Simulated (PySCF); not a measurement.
O$_{2}$S, charge +1, doublet, geometry from GFN2-xTB (a state made from the parent by changing its charge; the spin is typed, not shown lowest).

Input for PySCF:
```python
from pyscf import gto, scf, dft

mol = gto.Mole()
mol.atom = '''
    S     0.011647   -0.003457    0.315727
    O    -0.031562    1.262969   -0.301200
    O     0.008268   -1.256054   -0.330254
'''
mol.basis = '6-31g*'
mol.charge = 1
mol.spin = 1
mol.verbose = 4
mol.build()

mf = dft.UKS(mol)
mf.xc = 'pbe0'
mf.kernel()
```

What is the computed <S^2> (PySCF with PBE0/6-31G*)?

0.757

What number of basis functions does PBE0/6-31G* give?

46

What HOMO energy does PBE0/6-31G* give?

-19.00 eV

What Mulliken (on the basis functions themselves) charges in atom order does PBE0/6-31G* give?

S1 1.27, O2 -0.14, O3 -0.14

These values belong to the state on which the SCF converged, which isn't shown to be the lowest.
